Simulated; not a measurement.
System: BH$_{2}$SeCl, charge 0, singlet. BH2SeCl (SMILES B([SeH])Cl).
B3LYP-D3(BJ)/def2-TZVP minimum from the program:
```
B
H 1 1.1840
Cl 1 1.7492 2 119.29
Se 1 1.9221 2 116.76 3 -180.00
H 4 1.4728 1 96.75 2 -180.00
```
Charge 0, spin multiplicity 1.

Total energies in def2-SVP, 18 correlated electrons, 20 frozen orbitals. Radicals and triplets start from unrestricted determinants; spin-orbit coupling is neglected. Correlated methods leave the cores frozen (noble-gas shells, and filled d and f shells in the p block). No relativity.

```tsv
method	program	energy (Eh)	minus CCSDT(Q) (mEh)
HF	unnamed code	-2884.79100	388.08
MP2	unnamed code	-2885.12989	49.19
CCSD	unnamed code	-2885.16633	12.74
CCSD(T)	unnamed code	-2885.17742	1.65
CCSDT(Q)	unnamed code	-2885.17908	0.00
```

Rough core times of the program's runs on a shared machine: CCSD(T) under 20 s, CCSDT(Q) 2 min.
